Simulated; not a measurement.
The carbon ion C2+, configuration [He] 2s2. Calculated with a radial shooting solver on a logarithmic mesh with Libxc functionals: Dirac Kohn-Sham, BP86, spin-unpolarised, spherical densities, finite nucleus; Fermi nuclear charge, rms radius 2.4702 fm.

Radial electron density D(r) = 4 pi r^2 rho(r):

```
   r/bohr * D(r) (the largest magnitude, 6.3, reaches the edge; | marks zero)
  0.01134 | *
  0.01249 | *
  0.01385 | *
  0.01537 |  *
  0.01692 |  *
  0.01878 |   *
  0.02067 |    *
  0.02293 |     *
  0.02525 |      *
  0.02801 |       *
  0.03108 |         *
  0.03421 |          *
  0.03796 |            *
  0.04179 |              *
  0.04637 |                 *
  0.05145 |                    *
  0.05664 |                      *
  0.06284 |                          *
  0.06917 |                             *
  0.07676 |                                 *
  0.08517 |                                     *
  0.09375 |                                        *
    0.104 |                                            *
   0.1145 |                                               *
   0.1271 |                                                  *
   0.1399 |                                                    *
   0.1552 |                                                      *
   0.1722 |                                                      *
   0.1895 |                                                     *
   0.2103 |                                                    *
   0.2315 |                                                 *
   0.2569 |                                             *
    0.285 |                                        *
   0.3138 |                                  *
   0.3482 |                            *
   0.3832 |                       *
   0.4252 |                  *
   0.4681 |              *
   0.5194 |           *
   0.5763 |         *
   0.6344 |         *
   0.7039 |         *
   0.7748 |          *
   0.8597 |           *
    0.954 |            *
     1.05 |             *
    1.165 |             *
    1.283 |            *
    1.423 |           *
    1.579 |         *
    1.738 |       *
    1.929 |     *
    2.123 |   *
    2.356 | *
    2.593 |*
    2.877 |*
    3.193 *
    3.514 *
      3.9 *
    4.293 *
    4.763 *
```

D(r) has 2 maxima, at r = 0.171, 1.11 bohr, and minima at 0.645 bohr, inside which lie 2.07 electrons.

The calculation behind this needed 0.04 s (wall time) on one thread (processor not recorded).
